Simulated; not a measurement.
Computed with B3LYP-D3(BJ)/def2-TZVP. No frequencies were computed at this level.

Input:
```yaml
crystal:
  periodic: [false, false, false]
  atoms:
    - { symbol: C, position_ang: [1.939455, 0.081632, -0.295479] }
    - { symbol: N, position_ang: [0.633728, 0.689488, -0.458587] }
    - { symbol: C, position_ang: [-0.340704, 0.175681, 0.457529] }
    - { symbol: C, position_ang: [-1.784028, 0.30962, 0.083587] }
    - { symbol: C, position_ang: [-1.118183, -1.031947, 0.025773] }
    - { symbol: H, position_ang: [2.623503, 0.50891, -1.026626] }
    - { symbol: H, position_ang: [1.848173, -0.988013, -0.483117] }
    - { symbol: H, position_ang: [2.365135, 0.219142, 0.710719] }
    - { symbol: H, position_ang: [0.706086, 1.698884, -0.362443] }
    - { symbol: H, position_ang: [-0.090236, 0.246994, 1.520793] }
    - { symbol: H, position_ang: [-2.503672, 0.500627, 0.865009] }
    - { symbol: H, position_ang: [-2.005045, 0.79644, -0.852933] }
    - { symbol: H, position_ang: [-1.376485, -1.773696, 0.765908] }
    - { symbol: H, position_ang: [-0.897726, -1.433761, -0.950131] }
basis:
  gaussian: { orbitals: def2-tzvp }
hamiltonian:
  xc: b3lyp
  dispersion: d3bj
relax:
  max_steps: 150
```

Output:

```
Functional definition: B3LYP
1271 factors; their error is unknown
mean field evaluation 1: about -5772.6817 eV, gradient 7.7e1 eV
mean field evaluation 2: about -5758.1901 eV, gradient 1.1e2 eV
mean field evaluation 4: about -5786.0459 eV, gradient 7.1e0 eV
mean field evaluation 8: about -5786.1462 eV, gradient 7.4e-2 eV
mean field evaluation 16: about -5786.1134 eV, gradient 1.7e-4 eV
mean field -5786.11340934 eV, -212.6357458247 hartree, gradient 2.3e-5 eV, S^2 0.000000; 0 other end points of the search recorded, 0 dependent functions left out
reference -5786.11369538 eV, -212.6357563365 hartree; 20, 20 occupied and 189, 189 virtual orbitals, 1271 factors
relax step   1: F+E_penalty+E_count = -5786.54969052 eV  Δ(F+E_penalty+E_count) = +0.000e0 eV  max|allowed force component| = 2.463e-1 eV/Å  Δτ_max = 0.0000 Å  (29 SCF iters, accepted)
these checks for a lower state are left out or cut short: starts, cluster_reference, orbital_swaps, neighbouring_geometries, increment
1271 factors; their error is unknown
mean field -5786.12110355 eV, -212.6360285816 hartree, gradient 2.2e-5 eV, S^2 0.000000; 0 other end points of the search recorded, 0 dependent functions left out
reference -5786.12139015 eV, -212.6360391139 hartree; 20, 20 occupied and 189, 189 virtual orbitals, 1271 factors
relax step   2: F+E_penalty+E_count = -5786.55639270 eV  Δ(F+E_penalty+E_count) = -6.702e-3 eV  max|allowed force component| = 1.311e-1 eV/Å  Δτ_max = 0.0249 Å  (31 SCF iters, accepted)
these checks for a lower state are left out or cut short: starts, cluster_reference, orbital_swaps, neighbouring_geometries, increment
1271 factors; their error is unknown
mean field evaluation 32: about -5786.1225 eV, gradient 2.2e-5 eV
mean field -5786.12251955 eV, -212.6360806187 hartree, gradient 2.2e-5 eV, S^2 0.000000; 0 other end points of the search recorded, 0 dependent functions left out
reference -5786.12280635 eV, -212.6360911586 hartree; 20, 20 occupied and 189, 189 virtual orbitals, 1271 factors
relax step   3: F+E_penalty+E_count = -5786.55745068 eV  Δ(F+E_penalty+E_count) = -1.058e-3 eV  max|allowed force component| = 4.132e-2 eV/Å  Δτ_max = 0.0206 Å  (31 SCF iters, accepted)
these checks for a lower state are left out or cut short: starts, cluster_reference, orbital_swaps, neighbouring_geometries, increment
1271 factors; their error is unknown
mean field -5786.12273191 eV, -212.6360884228 hartree, gradient 2.2e-5 eV, S^2 0.000000; 0 other end points of the search recorded, 0 dependent functions left out
reference -5786.12301866 eV, -212.6360989606 hartree; 20, 20 occupied and 189, 189 virtual orbitals, 1271 factors
relax step   4: F+E_penalty+E_count = -5786.55762212 eV  Δ(F+E_penalty+E_count) = -1.714e-4 eV  max|allowed force component| = 1.757e-2 eV/Å  Δτ_max = 0.0105 Å  (31 SCF iters, accepted)
these checks for a lower state are left out or cut short: starts, cluster_reference, orbital_swaps, neighbouring_geometries, increment
1271 factors; their error is unknown
mean field -5786.12279032 eV, -212.6360905694 hartree, gradient 2.2e-5 eV, S^2 0.000000; 0 other end points of the search recorded, 0 dependent functions left out
reference -5786.12307700 eV, -212.6361011047 hartree; 20, 20 occupied and 189, 189 virtual orbitals, 1271 factors
relax step   5: F+E_penalty+E_count = -5786.55766795 eV  Δ(F+E_penalty+E_count) = -4.582e-5 eV  max|allowed force component| = 3.738e-3 eV/Å  Δτ_max = 0.0079 Å  (31 SCF iters, accepted)
1271 factors; their error is unknown
mean field evaluation 64: about -5786.1228 eV, gradient 6.1e-2 eV
mean field -5786.12279032 eV, -212.6360905694 hartree, gradient 2.2e-5 eV, S^2 0.000000; 1 other end points of the search recorded, 0 dependent functions left out
reference -5786.12307700 eV, -212.6361011047 hartree; 20, 20 occupied and 189, 189 virtual orbitals, 1271 factors
Total energy: -5786.55795463 eV, -212.6520825627 hartree
Atom 0 at     1.945958     0.081639    -0.301557 Å, force     0.001275     0.000819    -0.001118 eV/Å
Atom 1 at     0.631633     0.688608    -0.456556 Å, force     0.001330    -0.001125    -0.001298 eV/Å
Atom 2 at    -0.347136     0.180104     0.459141 Å, force    -0.003738     0.000097     0.001145 eV/Å
Atom 3 at    -1.791342     0.314138     0.082912 Å, force     0.000600    -0.001881     0.002943 eV/Å
Atom 4 at    -1.122317    -1.035411     0.037488 Å, force     0.000412    -0.001408    -0.000773 eV/Å
Atom 5 at     2.644405     0.537727    -1.004332 Å, force     0.001893    -0.001011     0.002006 eV/Å
Atom 6 at     1.880491    -0.982783    -0.534146 Å, force    -0.001200     0.000628    -0.001797 eV/Å
Atom 7 at     2.363443     0.175927     0.713162 Å, force    -0.000687     0.000540    -0.001418 eV/Å
Atom 8 at     0.695620     1.696247    -0.375227 Å, force     0.001002    -0.000347    -0.000691 eV/Å
Atom 9 at    -0.112870     0.248780     1.523437 Å, force    -0.001300     0.001255     0.002388 eV/Å
Atom 10 at    -2.509683     0.508563     0.867569 Å, force    -0.001318     0.000228    -0.000570 eV/Å
Atom 11 at    -2.002840     0.792864    -0.863147 Å, force     0.000643     0.000927    -0.000698 eV/Å
Atom 12 at    -1.383469    -1.766995     0.789871 Å, force     0.001372     0.000488     0.000119 eV/Å
Atom 13 at    -0.891893    -1.439407    -0.938613 Å, force    -0.000286     0.000791    -0.000237 eV/Å
Dipole moment:     0.086340     0.090813     0.148121 e Å
```

Cost: roughly 100 core-seconds.
